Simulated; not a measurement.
Results of a calculation; reference values are marked as such.
Yb2+, 68 electrons, occupied as [Kr] 4d10 4f14 5s1.75 5p6 5f0.25 (fractional occupations, a model configuration).

Level of theory: Dirac Kohn-Sham, exchange-only PBE, spin-unpolarised, spherical densities, finite nucleus; open shells are shared between the two j in proportion to 2j + 1; Fermi nuclear charge, rms radius 5.3108 fm (a radial shooting solver on a logarithmic mesh with Libxc functionals).

Energy parts (eV):
total: -382834.96
kinetic: 425290.34
electron-nucleus: -949637.83
Hartree: 149405.96
exchange: -7893.43

Orbitals (lengths in bohr, moments of r in powers of bohr; r(90%) holds 90 % of the orbital's charge):
1s1/2: occ. 2; eigenvalue (eV) -61168.14; <r^4> 7.560e-07; r(90%) 0.0357; small-component weight 6.90e-02
2s1/2: occ. 2; eigenvalue (eV) -10371.14; <r^4> 0.0001156; r(90%) 0.129; small-component weight 1.55e-02
2p1/2: occ. 2; eigenvalue (eV) -9894.410; <r^4> 0.00007037; r(90%) 0.114; small-component weight 1.55e-02
2p3/2: occ. 4; eigenvalue (eV) -8847.302; <r^4> 0.00009808; r(90%) 0.124; small-component weight 1.42e-02
3s1/2: occ. 2; eigenvalue (eV) -2349.712; <r^4> 0.004345; r(90%) 0.318; small-component weight 5.03e-03
3p1/2: occ. 2; eigenvalue (eV) -2139.036; <r^4> 0.003875; r(90%) 0.310; small-component weight 4.97e-03
3p3/2: occ. 4; eigenvalue (eV) -1916.788; <r^4> 0.004960; r(90%) 0.329; small-component weight 4.59e-03
3d3/2: occ. 4; eigenvalue (eV) -1557.765; <r^4> 0.003443; r(90%) 0.301; small-component weight 4.47e-03
3d5/2: occ. 6; eigenvalue (eV) -1509.198; <r^4> 0.003714; r(90%) 0.307; small-component weight 4.36e-03
4s1/2: occ. 2; eigenvalue (eV) -474.9962; <r^4> 0.1056; r(90%) 0.702; small-component weight 1.62e-03
4p1/2: occ. 2; eigenvalue (eV) -389.7158; <r^4> 0.1177; r(90%) 0.722; small-component weight 1.54e-03
4p3/2: occ. 4; eigenvalue (eV) -339.4167; <r^4> 0.1515; r(90%) 0.769; small-component weight 1.39e-03
4d3/2: occ. 4; eigenvalue (eV) -199.0885; <r^4> 0.2081; r(90%) 0.833; small-component weight 1.20e-03
4d5/2: occ. 6; eigenvalue (eV) -189.9354; <r^4> 0.2261; r(90%) 0.851; small-component weight 1.16e-03
4f5/2: occ. 6; eigenvalue (eV) -19.7979; <r^4> 2.120; r(90%) 1.34; small-component weight 7.11e-04
4f7/2: occ. 8; eigenvalue (eV) -18.4743; <r^4> 2.481; r(90%) 1.38; small-component weight 6.90e-04
5s1/2: occ. 1.75; eigenvalue (eV) -70.9566; <r^4> 4.028; r(90%) 1.74; small-component weight 3.25e-04
5p1/2: occ. 2; eigenvalue (eV) -47.8116; <r^4> 6.953; r(90%) 2.00; small-component weight 2.54e-04
5p3/2: occ. 4; eigenvalue (eV) -41.6056; <r^4> 9.641; r(90%) 2.17; small-component weight 2.17e-04
5d3/2: occ. 0; eigenvalue (eV) -14.6545; <r^4> 83.57; r(90%) 3.77; small-component weight 7.92e-05
5d5/2: occ. 0; eigenvalue (eV) -14.2749; <r^4> 92.44; r(90%) 3.86; small-component weight 7.45e-05
5f5/2: occ. 0.107143; eigenvalue (eV) -4.7992; <r^4> 4271; r(90%) 10.1; small-component weight 9.27e-06
5f7/2: occ. 0.142857; eigenvalue (eV) -4.7921; <r^4> 4310; r(90%) 10.2; small-component weight 9.70e-06
6s1/2: occ. 0; eigenvalue (eV) -16.3432; <r^4> 199.4; r(90%) 4.64; small-component weight 4.76e-05
6p1/2: occ. 0; eigenvalue (eV) -12.0944; <r^4> 406.7; r(90%) 5.55; small-component weight 3.49e-05
6p3/2: occ. 0; eigenvalue (eV) -11.3782; <r^4> 503.3; r(90%) 5.85; small-component weight 3.25e-05

The highest occupied level is 5f7/2 at -4.792 eV. The configuration is held as typed, so some empty levels lie below it. The density falls to 0.001 e/bohr^3 at r = 3.33 bohr. Summed over all electrons, <r^2> = 48.71 bohr^2, which gives a Langevin (diamagnetic) susceptibility term of -38.6 x 10^-6 cm^3/mol.

Timing: the run behind this took 0.28 s of wall time on one thread (processor not recorded).
